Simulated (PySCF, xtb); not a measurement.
B(H)3(HNMe2) (C2H10BN), SMILES B.N(C)C (of its parts, which are bonded in the computed structure), neutral, multiplicity 1.

Harmonic wavenumbers (cm⁻¹) from GFN2-xTB (xtb) at its own minimum, in rising order: 184, 232, 243, 316, 352, 422, 622, 880, 894, 977, 1010, 1051, 1061, 1159, 1184, 1209, 1230, 1257, 1266, 1360, 1409, 1419, 1464, 1472, 1480, 1491, 2430, 2442, 2463, 2954, 2957, 3034, 3037, 3051, 3052, 3350.

**Question.** What does PBE0-D3(BJ)/def2-SVP (PySCF) give at its own minimum? (Estimate from the structure and the level; the computed values follow.)

**Answer.** 182, 252, 259, 345, 372, 423, 686, 877, 911, 966, 1038, 1074, 1133, 1150, 1156, 1169, 1211, 1253, 1283, 1416, 1432, 1447, 1466, 1471, 1476, 1485, 2412, 2491, 2495, 3062, 3066, 3172, 3173, 3205, 3205, 3531. Paired by order, the mean absolute difference is 45 cm⁻¹ and the zero-point energies are 77.8 and 79.7 kcal/mol.
